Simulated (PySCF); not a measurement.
The aim was a calculation of C3H6AlBrO, singlet, geometry from GFN2-xTB (such geometries of metal compounds can be far from the true shape) with PySCF with CASSCF(10,9)/STO-3G.

The PySCF input:
```python
from pyscf import gto, scf, mcscf
import numpy

mol = gto.M(
    atom='''
Al   -0.23075378   -0.11278670   -0.34300327
Br    0.79451115    1.05131146    1.29916479
C    -1.31138801    0.84565747   -1.68893404
C    -1.93091218    0.19565328   -2.66903097
H    -1.41244207    1.92928204   -1.64284436
H    -2.52949778    0.69293231   -3.42122496
H    -1.86354205   -0.87923236   -2.76036018
O    -0.04624432   -1.74638959   -0.37248171
C     0.08030355   -3.13825895   -0.44454285
H     0.38042983   -3.43052236   -1.45306651
H     0.83478351   -3.48072064    0.26661414
H    -0.87588830   -3.60860744   -0.20594237
''',
    basis='sto-3g',
    verbose=4,
)

mf = scf.RHF(mol)
mf.kernel()
mc = mcscf.CASSCF(mf, 9, 10)
mc.fix_spin_(ss=0.0)
mc.max_cycle_macro = 1
mc.kernel()
occ = numpy.linalg.eigvalsh(mc.fcisolver.make_rdm1(mc.ci, mc.ncas, mc.nelecas))[::-1]
ss = mc.fcisolver.spin_square(mc.ci, mc.ncas, mc.nelecas)[0]
print('natural occupations', occ.round(4), ' <S^2>', round(ss, 4))
```

Output, abridged:

```
max_cycle_micro = 4
conv_tol = 1e-07
conv_tol_grad = None
orbital rotation max_stepsize = 0.02
orbital rotation threshold for CI restart = 0.01
augmented hessian ah_max_cycle = 30
augmented hessian ah_conv_tol = 1e-12
augmented hessian ah_linear dependence = 1e-14
augmented hessian ah_level shift = 1e-08
augmented hessian ah_start_tol = 2.5
augmented hessian ah_start_cycle = 3
augmented hessian ah_grad_trust_region = 3
kf_trust_region = 3
kf_interval = 4
ci_response_space = 4
ci_grad_trust_region = 3
with_dep4 0
natorb = False
canonicalization = True
sorting_mo_energy = False
ao2mo_level = 2
internal_rotation = False
******** <class 'pyscf.fci.addons.SpinPenaltyFCISolver'> ********
max. cycles = 50
conv_tol = 1e-08
davidson only = True
linear dependence = 1e-12
level shift = 0.001
max iter space = 12
nroots = 1
pspace_size = 400
spin = None
CASCI E = -2973.35383613147  S^2 = 0.0000000
Set conv_tol_grad to 0.000316228
macro iter   1 ( 21 JK    4 micro), CASSCF E = -2973.36121796754  dE = -7.38183607e-03  S^2 = 0.0000000
               |grad[o]|=0.0122  |grad[c]|=0.0288  |ddm|=0.0865  |maxRot[o]|=0.238
1-step CASSCF not converged,   1 macro ( 21 JK   4 micro) steps
CASSCF canonicalization
Density matrix diagonal elements [1.95575213e+00 1.92150697e+00 1.99205332e+00 1.99865117e+00
 1.99282909e+00 7.02056932e-02 1.37497757e-02 5.39455892e-02
 1.30626566e-03]
CASSCF energy = -2973.36121796754
CASCI E = -2973.36121796754  E(CI) = -14.6370394962987  S^2 = 0.0000000
natural occupations [1.9998e+00 1.9994e+00 1.9945e+00 1.9854e+00 1.8827e+00 1.1760e-01
 1.3500e-02 5.8000e-03 1.2000e-03]  <S^2> 0.0
```

Problem. What went wrong, and how is it mended?

Solution. max_cycle_macro is too small. The run doesn't converge: `1-step CASSCF not converged,   1 macro ( 21 JK   4 micro) steps`. Mend: leave the default.
```diff
 mc.fix_spin_(ss=0.0)
-mc.max_cycle_macro = 1
 mc.kernel()
```
The mended run converges to -2973.39645 Eh.
